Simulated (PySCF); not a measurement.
Match each property card to its molecule.

Structures:
1. `C#[C][GeH2][N]=C`
2. `CN(C)c1ccco1`
3. `F[SiH2]C(Cl)Cl`
4. `C=CCOC(=O)OCC=C`
5. `CCCNC`

Card P (geometry PBE0-D3(BJ)/def2-SVP):
- Rotational constants A, B, C: 3.870, 0.534, 0.516 GHz
- Static isotropic polarisability (CAM-B3LYP/def2-SVPD): 96.9 au
- Vertical ionisation energy (ΔSCF CAM-B3LYP/def2-SVPD): 9.96 eV
- Strongest line among the 10 lowest singlet transitions (TDDFT CAM-B3LYP/def2-SVPD): S2 at 7.40 eV (168 nm, f = 0.554)
- Dipole moment (CAM-B3LYP/def2-SVPD): 0.39 D
- Point group: C1

Card Q (geometry PBE0-D3(BJ)/def2-SVP):
- Rotational constants A, B, C: 18.966, 2.047, 1.945 GHz
- Static isotropic polarisability (PBE0/def2-SVPD): 62.1 au
- Vertical ionisation energy (ΔSCF PBE0/def2-SVPD): 8.55 eV
- Isotropic shieldings of nuclei other than C and H, by class (GIAO PBE0/pcSseg-1): 219 (1 N) ppm
- Largest of the computed one-bond spin–spin couplings (means over like bonds) (B3LYP/pcJ-1, spin–dipole term left out for some pairs): 13C–1H +137.0 (×3), 13C–1H +134.1 (×2), 13C–1H +131.6 (×3), 13C–1H +130.7 (×2), 15N–1H -69.8, 13C–13C +39.0, 13C–13C +37.4, 15N–13C -5.6 Hz
- Dipole moment (PBE0/def2-SVPD): 0.84 D
- HOMO energy (PBE0/def2-SVPD): -6.35 eV

Card R (geometry PBE0-D3(BJ)/def2-SVP):
* Rotational constants A, B, C: 2.962, 1.760, 1.163 GHz
* Static isotropic polarisability (CAM-B3LYP/def2-SVPD): 65.7 au
* Point group: C1
* Core binding energies (ΔSCF SCAN, pcX-2 on the ionised atom, pcseg-1 elsewhere, spin-free X2C, 2p3/2 from a spin–orbit splitting computed afterwards within the 2p shell): Si2p3/2 108.6, Cl2p3/2 206.6 (×2), C1s 293.7, F1s 692.8, Si1s 1848.5, Cl1s 2829.2 (×2) eV
* Lowest triplet excitation (Tamm–Dancoff) (TDA CAM-B3LYP/def2-SVPD): 5.84 eV
* Vertical ionisation energy (ΔSCF CAM-B3LYP/def2-SVPD): 10.88 eV

Card S (geometry PBE0-D3(BJ)/def2-SVP):
* Rotational constants A, B, C: 4.592, 1.654, 1.249 GHz
* Static isotropic polarisability (CAM-B3LYP/def2-SVPD): 83.6 au
* Lowest singlet excitation (TDDFT CAM-B3LYP/def2-SVPD): 5.09 eV (244 nm, f = 0.074)
* 13C chemical shifts (computed TMS as zero) by class (GIAO KT2/pcSseg-1): 151.8 (1 C), 127.7 (1 C), 107.9 (1 C), 78.2 (1 C), 38.8 (2 C) ppm
* Dipole moment (CAM-B3LYP/def2-SVPD): 1.44 D

Card T (geometry PBE0-D3(BJ)/def2-SVP):
* Rotational constants A, B, C: 4.655, 2.769, 1.776 GHz
* Static isotropic polarisability (CAM-B3LYP/def2-SVPD): 70.5 au
* Isotropic shieldings of nuclei other than C and H, by class (GIAO PBE0/pcSseg-1): -148 (1 N), 1457 (1 Ge) ppm
* Vertical ionisation energy (ΔSCF CAM-B3LYP/def2-SVPD): 9.35 eV
* Lowest singlet excitation (TDDFT CAM-B3LYP/def2-SVPD): 4.32 eV (287 nm, f = 0.000)
* Lowest triplet excitation (Tamm–Dancoff) (TDA CAM-B3LYP/def2-SVPD): 3.66 eV
* Point group: Cs

All species are isolated and taken at one optimised geometry, non-relativistic unless stated; the electronic structure was computed with PySCF and density fitting. NMR classes are plain means over equivalent atoms (diastereotopic ones count apart unless rotation or inversion swaps them), as if these changed places fast.

Q: Which card belongs to which structure?

A: P = 4, Q = 5, R = 3, S = 2, T = 1. What ties each card to its structure:
- 1 (card T), C3H5GeN, monoisotopic mass 129.0 u, 5 heavy atoms: point group Cs; an asymmetric top with C = 1.776 GHz; polarisability 70.5 au for 62 electrons.
- 2 (card S), C6H9NO, monoisotopic mass 111.1 u, 8 heavy atoms: 6 C in 5 classes; the least shielded carbon (151.8 ppm) is an aromatic carbon bearing nitrogen; an asymmetric top with C = 1.249 GHz; polarisability 83.6 au for 60 electrons; dipole 1.44 D.
- 3 (card R), CH3Cl2FSi, monoisotopic mass 131.9 u, 5 heavy atoms: core lines of C, Cl, F and Si; an asymmetric top with C = 1.163 GHz; polarisability 65.7 au for 66 electrons.
- 4 (card P), C7H10O3, monoisotopic mass 142.1 u, 10 heavy atoms: an asymmetric top with C = 0.516 GHz, the lowest such constant on the cards; polarisability 96.9 au for 76 electrons; dipole 0.39 D.
- 5 (card Q), C4H11N, monoisotopic mass 73.1 u, 5 heavy atoms: an asymmetric top with C = 1.945 GHz, the highest such constant on the cards; polarisability 62.1 au for 42 electrons; dipole 0.84 D.

Timing: 15 timed runs behind this (inputs of 8 to 20 atoms) took 20 s to 7.9 min of wall time each (median 62 s), on one thread of Arm Neoverse N1 (where recorded). For example: PBE0/pcSseg-1 NMR shielding (2 runs, 10 to 16 atoms), 20 to 22 s each; KT2/pcSseg-1 NMR shielding (17 atoms), 31 s; B3LYP/pcJ-1 indirect spin-spin coupling (16 atoms), 57 s; TDDFT PBE0/def2-SVPD (16 atoms), 62 s; PBE0-D3(BJ)/def2-SVP geometry optimisation (5 runs, 8 to 20 atoms), 26 s to 2.3 min each; TDDFT CAM-B3LYP/def2-SVPD (4 runs, 8 to 20 atoms), 1.8 to 7.9 min each. Each time covers all that its run computed. Some hosts were shared with other jobs, which can slow a run.
